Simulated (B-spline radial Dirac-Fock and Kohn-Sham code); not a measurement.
ΔSCF core binding energies without Breit or QED terms, calculated with a radial atomic solver.

A sound run for neutral mendelevium, configuration [Rn] 5f13 7s2: The ground state converged in 12 iterations, with total energy -35792.95034 Ha, virial ratio 1.77201 and highest orbital energy -5.62 eV. ΔSCF binding energies: K (1s) 146553.6 eV, L3 (2p3/2) 21439.4 eV, M5 (3d5/2) 4631.0 eV.

A second run, with one unsound setting: The ground state had not converged after 3 iterations, with total energy -35787.96909 Ha, virial ratio 1.76941 and highest orbital energy 39.94 eV. ΔSCF binding energies: K (1s) 146418.1 eV, L3 (2p3/2) 21303.9 eV, M5 (3d5/2) 4495.6 eV (not all states converged, so these are not final).

```
iter   energy (Ha)        error
   1   -35789.14500740  5.25e+00
   2   -35765.50327947  6.59e-01
   3   -35787.96909282  4.90e-01
```

Question: Which fault fits the second run best?
A. too few iterations
B. nuclear radius in wrong units
C. speed of light below Z
D. spline order too low

Answer: A. The input had maxit = 3: maxit ends the run before self-consistency.
